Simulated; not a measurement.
Basis sets compared for PTCDA, `O=C1OC(=O)c2ccc3c4ccc5c6c(ccc(c7ccc1c2c73)c64)C(=O)OC5=O`. Charge 0, multiplicity 1. Geometry PBE-D4/def2-SVP. The program on 2 threads of AMD EPYC 7R13 on a shared host and a share (18 GiB) of an NVIDIA H100 80GB HBM3; times are rough, and most runs start from earlier orbitals.

| atom | x (Å) | y (Å) | z (Å) |
| --- | --- | --- | --- |
| O1 | -5.0229 | 2.0973 | -2.9033 |
| C2 | -4.3385 | 2.1741 | -1.9090 |
| O3 | -4.7189 | 3.0693 | -0.9130 |
| C4 | -4.0446 | 3.2791 | 0.2868 |
| O5 | -4.4922 | 4.0926 | 1.0619 |
| C6 | -2.8197 | 2.4771 | 0.5149 |
| C7 | -2.0996 | 2.6422 | 1.6990 |
| C8 | -0.9378 | 1.8910 | 1.9306 |
| C9 | -0.4580 | 0.9556 | 0.9949 |
| C10 | 0.7570 | 0.1658 | 1.2298 |
| C11 | 1.5202 | 0.2941 | 2.4052 |
| C12 | 2.6799 | -0.4645 | 2.6227 |
| C13 | 3.1118 | -1.3804 | 1.6622 |
| C14 | 2.3727 | -1.5437 | 0.4593 |
| C15 | 2.8188 | -2.4782 | -0.5142 |
| C16 | 2.0982 | -2.6441 | -1.6979 |
| C17 | 0.9368 | -1.8923 | -1.9298 |
| C18 | 0.4579 | -0.9557 | -0.9949 |
| C19 | -0.7564 | -0.1651 | -1.2302 |
| C20 | -1.5187 | -0.2921 | -2.4064 |
| C21 | -2.6783 | 0.4666 | -2.6240 |
| C22 | -3.1112 | 1.3812 | -1.6627 |
| C23 | -2.3728 | 1.5436 | -0.4592 |
| C24 | -1.1850 | 0.7710 | -0.2294 |
| C25 | 1.1851 | -0.7708 | 0.2293 |
| C26 | 4.0436 | -3.2804 | -0.2860 |
| O27 | 4.4907 | -4.0946 | -1.0607 |
| O28 | 4.7184 | -3.0701 | 0.9134 |
| C29 | 4.3389 | -2.1736 | 1.9087 |
| O30 | 5.0239 | -2.0960 | 2.9025 |
| H31 | -2.4642 | 3.3702 | 2.4384 |
| H32 | -0.3989 | 2.0492 | 2.8738 |
| H33 | 1.2126 | 1.0038 | 3.1842 |
| H34 | 3.2676 | -0.3550 | 3.5458 |
| H35 | 2.4620 | -3.3730 | -2.4367 |
| H36 | 0.3974 | -2.0512 | -2.8726 |
| H37 | -1.2104 | -1.0009 | -3.1860 |
| H38 | -3.2653 | 0.3579 | -3.5476 |

B3LYP takes the VWN-RPA correlation. Single mean-field runs in def2-SVP, def2-TZVP are fitted with def2-universal-jkfit.

Binding counts from free atoms (O triplet, C triplet, H doublet) in the same basis, without a counterpoise term.

| level | functions | energy (Eh) | HOMO (eV) | LUMO (eV) | binding per atom (eV) | wall time |
| --- | --- | --- | --- | --- | --- | --- |
| PBE-D4/def2-SVP | 460 | -1368.3728 | -6.11 | -4.62 | 6.35 | 6 s |
| B3LYP-D4/6-31G | 286 | -1370.5304 | -6.63 | -4.14 | 5.68 | 7.5 s |
| PBE0-D4/def2-SVP | 460 | -1368.3869 | -6.91 | -4.19 | 6.14 | 4.9 s |

(1) Estimate the rows for PBE-D4/def2-TZVP, B3LYP-D4/def2-TZVP, PBE0-D4/def2-TZVP.

Answers

(1) 
| level | functions | energy (Eh) | HOMO (eV) | LUMO (eV) | binding per atom (eV) | wall time |
| --- | --- | --- | --- | --- | --- | --- |
| PBE-D4/def2-TZVP | 978 | -1369.8451 | -6.18 | -4.71 | 6.22 | 8.5 s |
| B3LYP-D4/def2-TZVP | 978 | -1371.4383 | -6.73 | -4.30 | 5.88 | 12 s |
| PBE0-D4/def2-TZVP | 978 | -1369.8565 | -6.90 | -4.21 | 6.02 | 8.5 s |
